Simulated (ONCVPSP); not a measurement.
**LDA (Perdew-Wang 92) ONCV dataset for lawrencium (Lr), fully relativistic all-electron reference.**

Input for ONCVPSP 4.0.1:

```
# ATOM AND REFERENCE CONFIGURATION
# atsym  z   nc   nv     iexc    psfile
  Lr 103.00   14    3  -001012      upf
#
#   n    l    f
    1    0    2.00
    2    0    2.00
    2    1    6.00
    3    0    2.00
    3    1    6.00
    3    2   10.00
    4    0    2.00
    4    1    6.00
    4    2   10.00
    4    3   14.00
    5    0    2.00
    5    1    6.00
    5    2   10.00
    5    3   14.00
    6    0    2.00
    6    1    6.00
    6    2    1.00
#
# PSEUDOPOTENTIAL AND OPTIMIZATION
# lmax
    2
#
#   l,   rc,      ep,       ncon, nbas, qcut
    0    1.60    0.00    3    7    9.40
    1    2.45    0.00    4    7    6.10
    2    2.40    0.00    3    8    4.30
#
# LOCAL POTENTIAL
# lloc, lpopt,  rc(5),   dvloc0
    4    5    1.25    0.00
#
# VANDERBILT-KLEINMAN-BYLANDER PROJECTORs
# l, nproj, debl
    0    2    3.70
    1    2    2.40
    2    1    2.40
#
# MODEL CORE CHARGE
# icmod, fcfact, rcfact
    0    0.00    0.00
#
# LOG DERIVATIVE ANALYSIS
# epsh1, epsh2, depsh
   -5.00    5.00    0.04
#
# OUTPUT GRID
# rlmax, drl
    6.00    0.01
#
# TEST CONFIGURATIONS
# ncnf
    4
# nvcnf
#   n    l    f
    4
    6    0    2.00
    6    1    6.00
    6    2    1.00
    7    0    2.00
#
    4
    6    0    2.00
    6    1    6.00
    6    2    1.00
    7    0    1.00
#
    3
    6    0    2.00
    6    1    6.00
    6    2    0.00
#
    4
    6    0    2.00
    6    1    6.00
    6    2    0.00
    7    0    2.00
#
```

Command:

```bash
oncvpspr.x < Lr.dat > Lr.out
```

Resulting log (shortened: citation, most of the input echo, consistency checks and plot data are left out):

```
ONCVPSP  (Optimized Norm-Conservinng Vanderbilt PSeudopotential)
relativistic version 4.0.1

#   n    l    f        energy (Ha)
    1    0    2.00    -5.6502795D+03
    2    0    2.00    -1.1042392D+03
    2    1    6.00    -8.1652448D+02    -1.0678557D+03
    3    0    2.00    -2.8866439D+02
    3    1    6.00    -2.1266865D+02    -2.7227911D+02
    3    2   10.00    -1.7706098D+02    -1.8820862D+02
    4    0    2.00    -7.8519433D+01
    4    1    6.00    -5.4531290D+01    -7.0937251D+01
    4    2   10.00    -4.0113587D+01    -4.2963590D+01
    4    3   14.00    -2.4050066D+01    -2.4855818D+01
    5    0    2.00    -1.8811048D+01
    5    1    6.00    -1.1248197D+01    -1.5634668D+01
    5    2   10.00    -6.0680823D+00    -6.7076286D+00
    5    3   14.00    -9.3371926D-01    -1.0315491D+00
    6    0    2.00    -3.1538166D+00
    6    1    6.00    -1.5073200D+00    -2.1903955D+00
    6    2    1.00    -5.3150080D-01    -5.6894574D-01

Reference configufation results
  iterations    31
  all-electron total energy (Ha)   -3.77662596D+04

Begin loop to  construct optimized pseudo wave functions
and semi-local pseudopoentials for all angular momenta

   Wellstate for l =  0  n =  8 kap= -1
     eigenvalue =   0.5462
     asymptotic potential =   1.0462
     half-point radius =  3.3827

Calculating optimized projector #   1

 for l=   0

    Fraction of norm inside rc  0.871932
    Optimizing pswf for qcut=   9.40 a_B^-1,  ecut=  44.14 Ha
    Residual kinetic energy error=  1.03D-07 Ha
 ERROR pspot:  first pseudo wave function has node,          program will stop
 ERROR pspot: try changing psp parameters for this l
```

The run stopped because the optimised pseudo-wave of the first projector has a node, so the radial equation cannot be inverted for a potential.

The run took about 0.35 s on one core of a shared server CPU.
